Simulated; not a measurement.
Reactions of CH₆AlNSi, SMILES `N=[C]([AlH2])[SiH3]`.

Gas-phase electronic energies from the program, PBE0-D4/def2-TZVP geometries. CBS: MP2 limit from def2 TZ/QZ plus the TZ coupled-cluster correction, frozen cores. This one scheme is used for every species. Double bonds are as drawn, so ΔE can hold a change between cis and trans. def2 core potentials past Kr. For In, Se outer-core shells are correlated without core-valence functions, which leaves a few kJ/mol of doubt a bond. Scalar relativity is left out up to krypton. One conformer a species, not always the lowest.

**Question.** Order these by ΔE at CCSD(T)/CBS, lowest first. (Best estimate.)
A. `N=[C]([AlH2])[SiH3]` + `OCO` → `OCO[SiH3]` + `N=[CH][AlH2]`
B. `N=[C]([AlH2])[SiH3]` + `[AlH2][SeH]` → `[AlH2][Se][SiH3]` + `N=[CH][AlH2]`
C. `N=[C]([AlH2])[SiH3]` + `NN` → `NN[SiH3]` + `N=[CH][AlH2]`
D. `N=[C]([AlH2])[SiH3]` + `[OH][AlH2]` → `[AlH2][O][AlH2]` + `N=C[SiH3]`
E. `N=[C]([AlH2])[SiH3]` + `O/C=N/[SiH3]` → `[AlH2][O]/C=N\[SiH3]` + `N=C[SiH3]`
F. `N=[C]([AlH2])[SiH3]` + `[SiH3]S` → `[AlH2][S][SiH3]` + `N=C[SiH3]`
G. `N=[C]([AlH2])[SiH3]` + CH₄ → `CC(=N)[SiH3]` + `[AlH3]`
H. `N=[C]([AlH2])[SiH3]` + `[OH][In]([Cl])[Cl]` → `[SiH3][O][In]([Cl])[Cl]` + `N=[CH][AlH2]`

**Answer.** D (-40.9 kcal/mol), F (-32.6 kcal/mol), E (-30.4 kcal/mol), H (-26.3 kcal/mol), A (-20.0 kcal/mol), B (-18.1 kcal/mol), C (-11.6 kcal/mol), G (+4.7 kcal/mol).

Largest T1 diagnostic: 0.015, for `[AlH2][O]/C=N\[SiH3]`.

Wall times of runs on species here (4 to 11 atoms): PBE0-D4/def2-TZVP relaxation (20 runs), 0.85 to 77 s each; PBE0-D4/def2-TZVP vibrational analysis (18 runs), 1.7 s to 3.3 min each. They ran on 2 to 4 threads of various AMD EPYC, Arm Neoverse and Intel Xeon processors (where recorded). Some hosts were shared, and the program was a development build.
